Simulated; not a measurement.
Born–Oppenheimer molecular dynamics of Cl$_{3}$H$_{3}$HfO (8 atoms, charge 0, multiplicity 1). It starts at the highest image of a converged band. Of that band: Neighbouring images differ by up to 1.3 eV, so the band resolves the path poorly. A vibrational analysis at the climbing image gives one clearly imaginary mode, 1100i cm⁻¹: a first-order saddle point.

Level of theory: RKS PBE0-D4/def2-SVP.

| Quantity | Value |
| --- | --- |
| ensemble | NVE (velocity Verlet) |
| time step | 0.5 fs |
| steps asked | 200 |
| starting velocities drawn for | 300 K |
| seed | 10720 |

First frame:

```xyz
8
Properties=species:S:1:pos:R:3
Hf 0.151 -0.146 0.003
O -0.463 -0.579 1.988
H -0.972 -1.316 2.347
Cl 1.875 -0.631 -1.516
Cl -0.364 2.113 -0.257
Cl -1.500 -1.607 -0.821
H 1.594 -0.463 1.351
H 0.738 -0.640 1.941
```

How far do the bonds stretch over the last three quarters of this one trajectory? (Pairs bonded in most of those frames.)


```tsv
bond	mean (Å)	spread (Å)	shortest	longest
Hf1–O2	2.460	0.093	2.26	2.57
Hf1–Cl4	2.322	0.035	2.28	2.38
Hf1–Cl5	2.359	0.039	2.29	2.41
Hf1–Cl6	2.390	0.034	2.33	2.43
Hf1–H7	1.855	0.038	1.79	1.91
O2–H3	0.968	0.007	0.96	0.99
O2–H8	0.968	0.016	0.94	0.99
```

Mean temperature of the second half: 453 K. The conserved energy stayed within 0.048 meV per atom of its start (net change -0.0076 meV per atom), so the integration is sound. The kinetic energy rose, since the run started high on the potential surface and went downhill. A run of 0.1 ps of so small a system gives no equilibrium averages. The orbitals stay closed-shell, which can raise the energy where a bond breaks towards radicals; this wasn't checked here.

Run time: 9.2 min on 2 threads of Intel(R) Xeon(R) 6975P-C (Granite Rapids), on a shared host, peak memory 0.31 GiB.
